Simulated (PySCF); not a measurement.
**Distorted geometries of At3**

At3 (doublet). PySCF 2.14.0, UKS TPSS, At def2-SVP with ECP60; non-relativistic Hamiltonian with scalar-relativistic core potentials where named; density fitting; no spin-orbit coupling. Relaxed geometry:

```xyz
3

At    0.0000    0.0000    3.0541
At    0.0000    0.0000    0.0000
At    0.0000    0.0000   -3.0541
```

Problem. Order these distorted geometries by energy above the relaxed one, lowest first.
A.
```xyz
3

At   -0.0091   -0.0195    3.0335
At    0.0097   -0.0090    0.0144
At   -0.0006    0.0284   -3.0479
```
B.
```xyz
3

At   -0.0997   -0.0364    3.0085
At    0.0405    0.0272    0.1315
At    0.0592    0.0092   -3.1400
```
C.
```xyz
3

At   -0.1334   -0.0102    2.8267
At   -0.1906    0.1877    0.2062
At    0.3240   -0.1775   -3.0329
```

Solution. A (0.00 eV), B (0.15 eV), C (0.82 eV).

Problem. Which forces (eV/Å) act in the one that lies 0.82 eV up?

Solution. 
```
At   0.10 -0.36  4.79
At  -0.06  0.32 -5.11
At  -0.03  0.04  0.31
```
Forces carry noise of the integration grid, about 0.01 to 0.03 eV/Å.

No frequency check is given that shows the relaxed geometry to be a minimum. Open shells may have lower solutions than the one found.

Run times: 4 timed runs behind this (inputs of 3 atoms) took 5.2 to 95 s of wall time each, on 2 threads of Arm Neoverse V2. The hosts were shared with other jobs, which can slow a run.
